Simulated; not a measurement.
Program: an electronic-structure code.

Input file:

```yaml
crystal:
  periodic: [false, false, false]
  atoms:
    - { symbol: C, position_ang: [0.91014, 1.492799, 2.195193] }
    - { symbol: C, position_ang: [1.331541, 1.092101, 0.812588] }
    - { symbol: F, position_ang: [0.104738, -2.31899, -0.087749] }
    - { symbol: Ga, position_ang: [0.27179, 0.986368, -0.699279] }
    - { symbol: C, position_ang: [-0.826951, -0.221465, -1.885142] }
    - { symbol: Si, position_ang: [-1.081932, -1.932023, -1.14846] }
    - { symbol: H, position_ang: [1.24002, 0.691554, 2.890383] }
    - { symbol: H, position_ang: [-0.185304, 1.565294, 2.30153] }
    - { symbol: H, position_ang: [1.355441, 2.43243, 2.576066] }
    - { symbol: H, position_ang: [2.424094, 1.167786, 0.598859] }
    - { symbol: H, position_ang: [-0.316832, -0.265992, -2.867844] }
    - { symbol: H, position_ang: [-1.818614, 0.239239, -2.055937] }
    - { symbol: H, position_ang: [-2.36914, -1.96351, -0.401299] }
    - { symbol: H, position_ang: [-1.051791, -2.99489, -2.200209] }
basis:
  gaussian: { orbitals: def2-SVP }
hamiltonian:
  xc: b3lyp
  dispersion: d4
neb:
  order_check: false
  images: 1
  f_tol: 0.05
  max_iterations: 8
  climbing: true
  final_atoms:
    - { symbol: C, position: [0.83144947, 1.3211837, 1.85490108] }
    - { symbol: C, position: [1.36959688, 0.10306585, 1.12267335] }
    - { symbol: F, position: [1.77622049, -0.85324093, 2.05221498] }
    - { symbol: Ga, position: [0.04688738, -0.68076792, -0.16426943] }
    - { symbol: C, position: [-0.94571799, 0.07842139, -1.77622606] }
    - { symbol: Si, position: [-1.45951359, -1.75531124, -1.59176566] }
    - { symbol: H, position: [1.5895284, 1.70836532, 2.55661372] }
    - { symbol: H, position: [-0.07092144, 1.08172267, 2.43986869] }
    - { symbol: H, position: [0.57950316, 2.12226872, 1.14208419] }
    - { symbol: H, position: [2.26075755, 0.38369332, 0.53036658] }
    - { symbol: H, position: [-0.48124904, 0.4205471, -2.71322689] }
    - { symbol: H, position: [-1.72515941, 0.79540439, -1.46327123] }
    - { symbol: H, position: [-2.89153434, -2.08915269, -1.33161616] }
    - { symbol: H, position: [-0.89264751, -2.66549867, -2.62964716] }
  initial_path: idpp
```

Command:

```bash
$ dft run input.yaml --threads 2 --pin off --max-ram 3072MiB --backend cpu --events-out ev --progress --plain --runs-dir out
```

What happens when this is run?

The program refused the input.

```
Error: 14 input errors — fix all and re-run
  1. invalid value for `neb.final_atoms`: atom 0 takes position alone, and under basis.gaussian position_ang alone
  2. invalid value for `neb.final_atoms`: atom 1 takes position alone, and under basis.gaussian position_ang alone
  3. invalid value for `neb.final_atoms`: atom 2 takes position alone, and under basis.gaussian position_ang alone
  4. invalid value for `neb.final_atoms`: atom 3 takes position alone, and under basis.gaussian position_ang alone
  5. invalid value for `neb.final_atoms`: atom 4 takes position alone, and under basis.gaussian position_ang alone
  6. invalid value for `neb.final_atoms`: atom 5 takes position alone, and under basis.gaussian position_ang alone
  7. invalid value for `neb.final_atoms`: atom 6 takes position alone, and under basis.gaussian position_ang alone
[...]
 12. invalid value for `neb.final_atoms`: atom 11 takes position alone, and under basis.gaussian position_ang alone
 13. invalid value for `neb.final_atoms`: atom 12 takes position alone, and under basis.gaussian position_ang alone
 14. invalid value for `neb.final_atoms`: atom 13 takes position alone, and under basis.gaussian position_ang alone
```

Timing: the B3LYP-D4/def2-SVP path search behind this (14 atoms in its input) lasted 0.02 s of wall time on 2 threads of AMD EPYC 9R45 (Zen 5). The host was shared with other jobs. The program was a development build.
